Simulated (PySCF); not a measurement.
**What PySCF settings do for NaCa**

Base input, run as `OMP_NUM_THREADS=1 python input.py` with PySCF 2.14:

```python
from pyscf import gto, scf, mp

mol = gto.M(
    atom='Na 0 0 0; Ca 0 0 3.165',
    basis='cc-pvdz-dk',
    charge=0,
    spin=1,
    symmetry=True,
    verbose=4,
)
mf = scf.UHF(mol)
mf = mf.sfx2c1e()
mf.kernel()
mp.MP2(mf).kernel()
mf.dip_moment()
print('orbital energies (hartree):', [e[max(0, n-3):n+3].round(4) for e, n in zip(mf.mo_energy, mol.nelec)])
```

Base result: E(SCF) = -841.675338 Eh, 14 cycles, E(MP2) − E(SCF) = -0.10445 Eh, ⟨S²⟩ = 0.865, μz(SCF) = -0.84 D. The bond length is a typed value, not an optimised one. No search for the lowest solution was made.

It ran on Arm Neoverse N1 (1 thread, shared host) in 2 s, peak memory 0.13 GiB.

Each row names what differs from the base; energies in brackets are changes from the base.

| change | result | wall time (s) |
| --- | --- | --- |
| basis set: cc-pvdz-dk → 6-31+g*; spin-free X2C: on → off | E(SCF) = -838.539589 Eh, 12 cycles, E(MP2) − E(SCF) = -0.03564 Eh, ⟨S²⟩ = 0.851, μz(SCF) = -0.74 D | 1.8 |
| convergence threshold: default → 0.001 [unsound on purpose] | E(SCF) = -841.675137 Eh (+0.0055 eV), 5 cycles, E(MP2) − E(SCF) = -0.10558 Eh, ⟨S²⟩ = 0.850, μz(SCF) = -0.77 D | 1.8 |
| basis set: cc-pvdz-dk → 3-21g; spin-free X2C: on → off | E(SCF) = -834.251469 Eh, 12 cycles, E(MP2) − E(SCF) = -0.01645 Eh, ⟨S²⟩ = 0.855, μz(SCF) = -1.10 D | 1.2 |
| spin (2S): 1 → 3 | not converged: SCF after 50 cycles | 2.7 |
| geometry: bond 3.165 → bond 0.3 [unsound on purpose] | E(SCF) = -759.189813 Eh, 9 cycles, E(MP2) − E(SCF) = -0.04452 Eh, ⟨S²⟩ = 0.751, μz(SCF) = -1.10 D | 2 |
| geometry: bond 3.165 → bond 0.5 [unsound on purpose] [spin-contaminated] | E(SCF) = -817.410717 Eh, 11 cycles, E(MP2) − E(SCF) = -0.07539 Eh, ⟨S²⟩ = 1.757, μz(SCF) = -0.89 D | 2 |
| geometry: bond 3.165 → bond 2.532 | E(SCF) = -841.631894 Eh (+1.1822 eV), 13 cycles, E(MP2) − E(SCF) = -0.11193 Eh, ⟨S²⟩ = 0.829, μz(SCF) = -1.00 D | 2 |
| spin (2S): 1 → 5 [a high spin state] | E(SCF) = -840.680849 Eh (+27.0614 eV), E(MP2) − E(SCF) = -0.06279 Eh, ⟨S²⟩ = 8.751, μz(SCF) = -0.58 D | 2 |
| PCM solvent, dielectric constant: none → 2.27; step after the SCF: mp2 → analyze | E(SCF) = -841.676595 Eh (-0.0342 eV), 15 cycles, ⟨S²⟩ = 0.875, μz(SCF) = -1.07 D | 6.7 |
| geometry: bond 3.165 → bond 2.785 | E(SCF) = -841.655767 Eh (+0.5326 eV), 13 cycles, E(MP2) − E(SCF) = -0.10869 Eh, ⟨S²⟩ = 0.838, μz(SCF) = -1.06 D | 2 |
| charge: 0 → -1; spin (2S): 1 → 2 [no diffuse functions for the anion] | not converged: SCF after 50 cycles | 2.7 |
| density fitting: none → cc-pvdz-jkfit | stops with BasisNotFoundError (Basis set not found for Ca in cc-pvdz-jkfit) | 1.2 |
| electric field along z (a.u.): none → 0.001; point-group symmetry: on → off | E(SCF) = -841.675314 Eh (+0.0007 eV), 14 cycles, E(MP2) − E(SCF) = -0.10406 Eh, ⟨S²⟩ = 0.882, μz(SCF) = 0.73 D | 1.9 |
| spin-free X2C: on → off [unsound on purpose] | E(SCF) = -837.603913 Eh, 14 cycles, E(MP2) − E(SCF) = -0.10482 Eh, ⟨S²⟩ = 0.866, μz(SCF) = -0.88 D | 2 |
| convergence threshold: default → 1e-07 | E(SCF) = -841.675338 Eh (+0.0000 eV), 11 cycles, E(MP2) − E(SCF) = -0.10445 Eh, ⟨S²⟩ = 0.864, μz(SCF) = -0.85 D | 2 |
| frozen orbitals: 0 → 15 [unsound on purpose] | E(SCF) = -841.675338 Eh (+0.0000 eV), 14 cycles, E(MP2) − E(SCF) = 0.00000 Eh, ⟨S²⟩ = 0.865, μz(SCF) = -0.84 D | 1.9 |
| geometry: bond 3.165 → bond 4.748 | E(SCF) = -841.684486 Eh (-0.2489 eV), E(MP2) − E(SCF) = -0.09935 Eh, ⟨S²⟩ = 0.924, μz(SCF) = 0.24 D | 2 |
| geometry: bond 3.165 → bond 3.07 | E(SCF) = -841.671863 Eh (+0.0946 eV), 13 cycles, E(MP2) − E(SCF) = -0.10539 Eh, ⟨S²⟩ = 0.857, μz(SCF) = -0.93 D | 1.9 |
| electric field along z (a.u.): none → 0.01; point-group symmetry: on → off [may be another electronic state] | E(SCF) = -841.704593 Eh (-0.7961 eV), 15 cycles, E(MP2) − E(SCF) = -0.10131 Eh, ⟨S²⟩ = 0.932, μz(SCF) = 16.08 D | 1.9 |
| initial guess: minao → mod_huckel | stops with UnboundLocalError (cannot access local variable 'elumoa' where it is not associated with a value) | 1.1 |
| spin (2S): 1 → 33 [unsound on purpose] | stops with AssertionError | 0.83 |

**Question.** Order these changes by how far they move the SCF energy from the base, largest first: (1) electric field along z (a.u.): none → 0.01; point-group symmetry: on → off; (2) geometry: bond 3.165 → bond 2.532; (3) geometry: bond 3.165 → bond 2.785; (4) geometry: bond 3.165 → bond 4.748.

**Answer.** (2) +1.1822 eV, (1) -0.7961 eV, (3) +0.5326 eV, (4) -0.2489 eV.
